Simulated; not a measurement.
Results of a calculation; reference values are marked as such.
Rf2+, 102 electrons, occupied as [Rn] 5f14 7s1.75 6d0.25 (fractional occupations, a model configuration).

Level of theory: Dirac Kohn-Sham, PBE, spin-unpolarised, spherical densities, finite nucleus; open shells fill j = l - 1/2 first; Fermi nuclear charge, rms radius 5.95 fm (estimated from 0.836 A^(1/3) + 0.57 fm) (a radial shooting solver on a logarithmic mesh with Libxc functionals).

Energy parts (hartree):
total: -38712.2587
kinetic: 51354.3869
electron-nucleus: -103544.7167
Hartree: 14083.2469
exchange-correlation: -605.1758

Orbitals (lengths in bohr, moments of r in powers of bohr; r(90%) holds 90 % of the orbital's charge):
orbital,occ.,eigenvalue (hartree),r(90%),<1/r>,<r^2>,small-component weight
1s1/2,2,-5774.756,0.0212,155.8,0.0001814,1.71e-01
2s1/2,2,-1133.460,0.0741,40.68,0.002613,4.13e-02
2p1/2,2,-1100.042,0.0632,40.87,0.001736,4.17e-02
2p3/2,4,-835.7559,0.0792,26.31,0.002888,3.32e-02
3s1/2,2,-297.3782,0.180,14.53,0.01705,1.44e-02
3p1/2,2,-281.5191,0.172,14.48,0.01506,1.44e-02
3p3/2,4,-218.7130,0.202,10.61,0.02105,1.19e-02
3d3/2,4,-193.8345,0.179,10.51,0.01555,1.18e-02
3d5/2,6,-182.1674,0.187,9.848,0.01710,1.12e-02
4s1/2,2,-81.49380,0.374,6.222,0.07726,5.48e-03
4p1/2,2,-73.96614,0.374,6.125,0.07571,5.40e-03
4p3/2,4,-56.61983,0.429,4.803,0.1007,4.42e-03
4d3/2,4,-44.80247,0.429,4.632,0.09710,4.20e-03
4d5/2,6,-41.80093,0.444,4.396,0.1045,3.98e-03
4f5/2,6,-26.23362,0.433,4.168,0.09257,3.63e-03
4f7/2,8,-25.38078,0.440,4.080,0.09593,3.54e-03
5s1/2,2,-19.78704,0.741,2.844,0.3097,1.96e-03
5p1/2,2,-16.58673,0.766,2.735,0.3268,1.86e-03
5p3/2,4,-11.94091,0.884,2.222,0.4350,1.47e-03
5d3/2,4,-7.26811,0.976,2.006,0.5147,1.24e-03
5d5/2,6,-6.58975,1.02,1.908,0.5578,1.16e-03
5f5/2,6,-1.36052,1.45,1.430,1.026,6.94e-04
5f7/2,8,-1.25050,1.50,1.387,1.094,6.59e-04
6s1/2,2,-3.48392,1.62,1.192,1.458,4.92e-04
6p1/2,2,-2.48414,1.80,1.071,1.770,4.05e-04
6p3/2,4,-1.72213,2.19,0.8519,2.589,2.74e-04
6d3/2,0.25,-0.68714,3.30,0.5830,5.472,1.25e-04
6d5/2,0,-0.63855,3.49,0.5474,6.134,1.10e-04
7s1/2,1.75,-0.73659,4.06,0.4444,9.035,7.85e-05

The highest occupied level is 6d3/2 at -18.698 eV. The density falls to 0.001 e/bohr^3 at r = 4.22 bohr. Summed over all electrons, <r^2> = 60.70 bohr^2, which gives a Langevin (diamagnetic) susceptibility term of -48.1 x 10^-6 cm^3/mol.

Run on one thread of a shared host, so times are rough (Arm Neoverse V2): 0.2 s of CPU time, 0.2 s wall, 15 iterations on 2338 mesh points.
